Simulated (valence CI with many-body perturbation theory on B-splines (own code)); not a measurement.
Forbidden lines of Cm XV

Calculated by valence CI with perturbative core correlation (CI+MBPT): four valence electrons over a frozen Dirac-Fock core [Xe] 4f14 5d10, radial functions for each j: 7 s, 7 p, 7 d, 7 f, 4 g, 2 h, with the one-electron correlation potential Σ1 (screened to all orders), the two-electron term Σ2, the three-electron term Σ3, Breit, model QED; selected single and double excitations, second order for the rest, scaled by the run's own slope (own B-spline code, finite nucleus).

No measured levels were compared; by estimate terms of the open shell hold to a few per cent of their energy, and close levels can change places; configurations with another count of f electrons can be misplaced by thousands of cm⁻¹. Among the levels kept, up to 290 cm⁻¹ of a level comes from second order outside the variational space, and about a tenth of that is noise between levels of different J, which matters for small intervals.

Lines 51 to 100 of 120 in falling wavelength, among levels below 490310 cm⁻¹, chosen from the decays that carry over 1 % of a level's rate. Wavelengths and rates use the calculated energies, so an error of 3000 cm⁻¹ moves a line at 1172 Å by 3.5 % and its rate by three times that or more. Electric multipoles are in the length gauge, E1 and E2 with the static RPA response of the core. Weak lines are less certain than strong ones. Lines between different terms over intervals too small for the method are left out, as are lines whose strength nearly cancels. Branching is blank where the lifetime is uncertain.

Levels are named by their leading jj configuration (3d3/2^4 stands for four electrons in 3d with j = 3/2), which in mixed levels can hold well under half, so a name can repeat and another be missing.

| λ vac (Å) | Upper | Lower | Type | A (s⁻¹) | Branch % |
| --- | --- | --- | --- | --- | --- |
| 1172 | (5f5/2 5f7/2 6s^2) J=3 | (5f5/2 6s^2 6p1/2) J=3 | M1 | 3.12e+01 |  |
| 1166 | (5f5/2 5f7/2 6s^2) J=6 | (5f7/2 6s^2 6p1/2) J=4 | E2 | 4.21e+01 | 35.8 |
| 1160 | (5f5/2 5f7/2 6s^2) J=4 | (5f5/2 6s^2 6p1/2) J=3 | M1 | 1.80e+02 | 73.2 |
| 1160 | (5f5/2 5f7/2 6s^2) J=4 | (5f5/2 6s^2 6p1/2) J=3 | E2 | 9.92e+00 | 4.0 |
| 1121 | (5f5/2 5f7/2 6s^2) J=2 | (5f5/2 6s^2 6p1/2) J=2 | M1 | 3.11e+01 | 7.7 |
| 1121 | (5f5/2 5f7/2 6s^2) J=2 | (5f5/2 6s^2 6p1/2) J=2 | E2 | 1.40e+01 | 3.5 |
| 1101 | (5f5/2^2 6s^2) J=0 | (5f5/2 6s^2 6p1/2) J=2 | E2 | 2.28e+02 |  |
| 1062 | (5f7/2^2 6s^2) J=2 | (5f7/2 6s^2 6p1/2) J=4 | E2 | 1.37e+01 | 5.0 |
| 1036 | (5f7/2^2 6s^2) J=2 | (5f7/2 6s^2 6p1/2) J=3 | M1 | 6.31e+01 | 22.9 |
| 1036 | (5f7/2^2 6s^2) J=2 | (5f7/2 6s^2 6p1/2) J=3 | E2 | 1.66e+01 | 6.0 |
| 1028 | (5f5/2 5f7/2 6s^2) J=2 | (5f5/2 6s^2 6p1/2) J=3 | M1 | 7.62e+00 | 1.9 |
| 1012 | (6s^2 6p1/2 6p3/2) J=1 | (5f7/2 6s^2 6p1/2) J=3 | E2 | 7.35e+02 | 1.6 |
| 989.1 | (5f7/2^2 6s^2) J=4 | (5f5/2 6s^2 6p1/2) J=3 | M1 | 8.73e+01 | 22.9 |
| 960.0 | (6s^2 6p1/2 6p3/2) J=2 | (5f7/2 6s^2 6p1/2) J=4 | E2 | 3.89e+02 | 3.7 |
| 938.6 | (6s^2 6p1/2 6p3/2) J=2 | (5f7/2 6s^2 6p1/2) J=3 | M1 | 6.80e+02 | 6.5 |
| 938.6 | (6s^2 6p1/2 6p3/2) J=2 | (5f7/2 6s^2 6p1/2) J=3 | E2 | 1.53e+02 | 1.5 |
| 921.0 | (5f7/2^2 6s^2) J=2 | (5f5/2 6s^2 6p1/2) J=2 | M1 | 2.57e+01 | 9.3 |
| 857.0 | (5f7/2^2 6s^2) J=2 | (5f5/2 6s^2 6p1/2) J=3 | M1 | 1.03e+01 | 3.8 |
| 843.4 | (6s^2 6p1/2 6p3/2) J=2 | (5f5/2 6s^2 6p1/2) J=2 | M1 | 5.81e+02 | 5.5 |
| 814.1 | (5f5/2^2 6s^2) J=2 | (6s^2 6p1/2^2) J=0 | E2 | 3.30e+00 | 4.0 |
| 789.4 | (6s^2 6p1/2 6p3/2) J=2 | (5f5/2 6s^2 6p1/2) J=3 | E2 | 5.05e+02 | 4.8 |
| 789.4 | (6s^2 6p1/2 6p3/2) J=2 | (5f5/2 6s^2 6p1/2) J=3 | M1 | 1.22e+02 | 1.2 |
| 710.6 | (5f7/2^2 6s^2) J=0 | (5f5/2 6s^2 6p1/2) J=2 | E2 | 3.57e+02 |  |
| 686.3 | (5f5/2 5f7/2 6s^2) J=2 | (6s^2 6p1/2^2) J=0 | E2 | 2.25e+02 | 56.1 |
| 663.5 | (5f5/2 5f7/2 6s^2) J=1 | (6s^2 6p1/2^2) J=0 | M1 | 9.88e+03 | 99.6 |
| 634.5 | (5f5/2 6s^2 6p3/2) J=4 | (5f7/2 6s^2 6p1/2) J=4 | M1 | 5.53e+03 | 10.1 |
| 634.5 | (5f5/2 6s^2 6p3/2) J=4 | (5f7/2 6s^2 6p1/2) J=4 | E2 | 1.20e+03 | 2.2 |
| 625.1 | (5f5/2 6s^2 6p3/2) J=4 | (5f7/2 6s^2 6p1/2) J=3 | M1 | 4.06e+03 | 7.4 |
| 625.1 | (5f5/2 6s^2 6p3/2) J=4 | (5f7/2 6s^2 6p1/2) J=3 | E2 | 9.12e+02 | 1.7 |
| 613.9 | (5f5/2 6s^2 6p3/2) J=3 | (5f5/2 6s^2 6p1/2) J=2 | M1 | 1.78e+04 | 33.5 |
| 613.9 | (5f5/2 6s^2 6p3/2) J=3 | (5f5/2 6s^2 6p1/2) J=2 | E2 | 3.63e+03 | 6.8 |
| 605.8 | (5f7/2^2 6s^2) J=2 | (6s^2 6p1/2^2) J=0 | E2 | 2.38e+01 | 8.6 |
| 597.4 | (6s^2 6p1/2 6p3/2) J=1 | (6s^2 6p1/2^2) J=0 | M1 | 4.38e+04 | 97.8 |
| 591.8 | (5f7/2 6s^2 6p3/2) J=3 | (5f7/2 6s^2 6p1/2) J=4 | M1 | 1.04e+04 | 18.9 |
| 591.8 | (5f7/2 6s^2 6p3/2) J=3 | (5f7/2 6s^2 6p1/2) J=4 | E2 | 7.51e+03 | 13.7 |
| 588.1 | (5f7/2 6s^2 6p3/2) J=5 | (5f7/2 6s^2 6p1/2) J=4 | M1 | 4.33e+04 | 80.1 |
| 588.1 | (5f7/2 6s^2 6p3/2) J=5 | (5f7/2 6s^2 6p1/2) J=4 | E2 | 3.01e+03 | 5.6 |
| 584.8 | (5f5/2 6s^2 6p3/2) J=3 | (5f5/2 6s^2 6p1/2) J=3 | M1 | 2.43e+04 | 45.8 |
| 584.8 | (5f5/2 6s^2 6p3/2) J=3 | (5f5/2 6s^2 6p1/2) J=3 | E2 | 6.16e+03 | 11.6 |
| 583.6 | (5f7/2 6s^2 6p3/2) J=3 | (5f7/2 6s^2 6p1/2) J=3 | M1 | 3.25e+04 | 59.2 |
| 583.6 | (5f7/2 6s^2 6p3/2) J=3 | (5f7/2 6s^2 6p1/2) J=3 | E2 | 2.76e+03 | 5.0 |
| 582.9 | (5f5/2 6s^2 6p3/2) J=2 | (5f5/2 6s^2 6p1/2) J=2 | M1 | 3.21e+04 | 58.2 |
| 582.9 | (5f5/2 6s^2 6p3/2) J=2 | (5f5/2 6s^2 6p1/2) J=2 | E2 | 2.21e+03 | 4.0 |
| 582.5 | (6s^2 6p3/2^2) J=2 | (6s^2 6p1/2 6p3/2) J=2 | M1 | 4.00e+04 | 26.1 |
| 582.5 | (6s^2 6p3/2^2) J=2 | (6s^2 6p1/2 6p3/2) J=2 | E2 | 1.33e+04 | 8.6 |
| 581.4 | (5f5/2 6s^2 6p3/2) J=4 | (5f5/2 6s^2 6p1/2) J=2 | E2 | 4.44e+03 | 8.1 |
| 580.0 | (5f7/2 6s^2 6p3/2) J=5 | (5f7/2 6s^2 6p1/2) J=3 | E2 | 6.70e+03 | 12.4 |
| 575.6 | (5f7/2 6s^2 6p3/2) J=4 | (5f7/2 6s^2 6p1/2) J=4 | M1 | 1.89e+04 | 33.6 |
| 575.6 | (5f7/2 6s^2 6p3/2) J=4 | (5f7/2 6s^2 6p1/2) J=4 | E2 | 4.19e+03 | 7.4 |
| 571.2 | (6s^2 6p1/2 6p3/2) J=2 | (6s^2 6p1/2^2) J=0 | E2 | 8.07e+03 | 76.5 |

Run time: the run behind this took 4.7 min of wall time on one thread of Intel Xeon at 2.3 GHz. The host was shared with other jobs, which can slow a run.
